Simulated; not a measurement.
Input (PBE/def2-TZVP):

Input:
```yaml
crystal:
  periodic: [false, false, false]
  atoms:
    - {symbol: Al, position_ang: [0.00014859, -0.10214327, 0.06835206]}
    - {symbol: C, position_ang: [-0.00216366, 1.48733853, -0.99529469]}
    - {symbol: H, position_ang: [-0.73084970, 2.18583221, -0.57908772]}
    - {symbol: H, position_ang: [-0.27443525, 1.22291216, -2.01903874]}
    - {symbol: H, position_ang: [0.99752483, 1.92570497, -0.97157135]}
    - {symbol: F, position_ang: [0.00209004, -1.43673534, 0.96143213]}
basis:
  gaussian:
    orbitals: def2-TZVP
hamiltonian:
  xc: {name: PBE}
total_charge: 1
relax: {f_tol: 0.003, max_steps: 100}
```

Output:

```
WARN dft: RAYON_NUM_THREADS=1 ignored (pool sized by the plan → 1); use --threads N
Functional definition: PBE
integrals: 0.03 GiB planned
727 factors; their error is unknown
mean field: 0.27 GiB planned
mean field evaluation 1: about -10361.6539 eV, gradient 1.2e2 eV
mean field evaluation 2: about -10237.3703 eV, gradient 2.5e2 eV
mean field evaluation 4: about -10385.0435 eV, gradient 3.3e1 eV
mean field evaluation 8: about -10387.6376 eV, gradient 2.4e-1 eV
mean field evaluation 16: about -10387.6212 eV, gradient 2.0e-4 eV
mean field -10387.62122130 eV, -381.7380389004 hartree, gradient 5.3e-5 eV, S^2 0.000000; 0 other end points of the search recorded, 0 dependent functions left out
the calculation of the forces begins
reference -10387.62126013 eV, -381.7380403272 hartree; 15, 15 occupied and 102, 102 virtual orbitals, 727 factors
relax step   1: F+E_penalty+E_count = -10387.62122130 eV  Δ(F+E_penalty+E_count) = +0.000e0 eV  max|allowed force component| = 3.991e-1 eV/Å  Δτ_max = 0.0000 Å  (28 SCF iters, accepted)
these checks for a lower state are left out or cut short: starts, cluster_reference, orbital_swaps, neighbouring_geometries, increment
integrals: 0.03 GiB planned
727 factors; their error is unknown
mean field: 0.27 GiB planned
mean field -10387.62670070 eV, -381.7382402644 hartree, gradient 2.4e-5 eV, S^2 0.000000; 0 other end points of the search recorded, 0 dependent functions left out
the calculation of the forces begins
reference -10387.62673950 eV, -381.7382416902 hartree; 15, 15 occupied and 102, 102 virtual orbitals, 727 factors
relax step   2: F+E_penalty+E_count = -10387.62670070 eV  Δ(F+E_penalty+E_count) = -5.479e-3 eV  max|allowed force component| = 2.298e-1 eV/Å  Δτ_max = 0.0065 Å  (30 SCF iters, accepted)
these checks for a lower state are left out or cut short: starts, cluster_reference, orbital_swaps, neighbouring_geometries, increment
integrals: 0.03 GiB planned
727 factors; their error is unknown
mean field: 0.27 GiB planned
mean field evaluation 32: about -10387.6281 eV, gradient 2.2e-3 eV
mean field -10387.62811030 eV, -381.7382920662 hartree, gradient 2.4e-5 eV, S^2 0.000000; 0 other end points of the search recorded, 0 dependent functions left out
the calculation of the forces begins
reference -10387.62814905 eV, -381.7382934902 hartree; 15, 15 occupied and 102, 102 virtual orbitals, 727 factors
relax step   3: F+E_penalty+E_count = -10387.62811030 eV  Δ(F+E_penalty+E_count) = -1.410e-3 eV  max|allowed force component| = 1.139e-2 eV/Å  Δτ_max = 0.0076 Å  (30 SCF iters, accepted)
these checks for a lower state are left out or cut short: starts, cluster_reference, orbital_swaps, neighbouring_geometries, increment
integrals: 0.03 GiB planned
727 factors; their error is unknown
mean field: 0.27 GiB planned
mean field -10387.62811369 eV, -381.7382921908 hartree, gradient 4.2e-5 eV, S^2 0.000000; 0 other end points of the search recorded, 0 dependent functions left out
the calculation of the forces begins
reference -10387.62815243 eV, -381.7382936146 hartree; 15, 15 occupied and 102, 102 virtual orbitals, 727 factors
relax step   4: F+E_penalty+E_count = -10387.62811369 eV  Δ(F+E_penalty+E_count) = -3.389e-6 eV  max|allowed force component| = 1.966e-3 eV/Å  Δτ_max = 0.0003 Å  (18 SCF iters, accepted)
integrals: 0.03 GiB planned
727 factors; their error is unknown
mean field: 0.27 GiB planned
mean field -10387.62811369 eV, -381.7382921908 hartree, gradient 4.2e-5 eV, S^2 0.000000; 1 other end points of the search recorded, 0 dependent functions left out
the calculation of the forces begins
reference -10387.62815243 eV, -381.7382936146 hartree; 15, 15 occupied and 102, 102 virtual orbitals, 727 factors
Total energy: -10387.62815243 eV, -381.7382936146 hartree
Atom 0 at     0.000149    -0.102460     0.068564 Å, force     0.000001    -0.000866     0.000579 eV/Å
Atom 1 at    -0.002168     1.490023    -0.997091 Å, force    -0.000003     0.001966    -0.001315 eV/Å
Atom 2 at    -0.737033     2.192385    -0.575976 Å, force     0.000107    -0.000401     0.000139 eV/Å
Atom 3 at    -0.276746     1.221295    -2.028143 Å, force     0.000040    -0.000260     0.000349 eV/Å
Atom 4 at     1.006005     1.930050    -0.971789 Å, force    -0.000145    -0.000363     0.000196 eV/Å
Atom 5 at     0.002107    -1.448383     0.969227 Å, force     0.000000    -0.000076     0.000051 eV/Å
Dipole moment:    -0.000795     0.546148    -0.365470 e Å
```
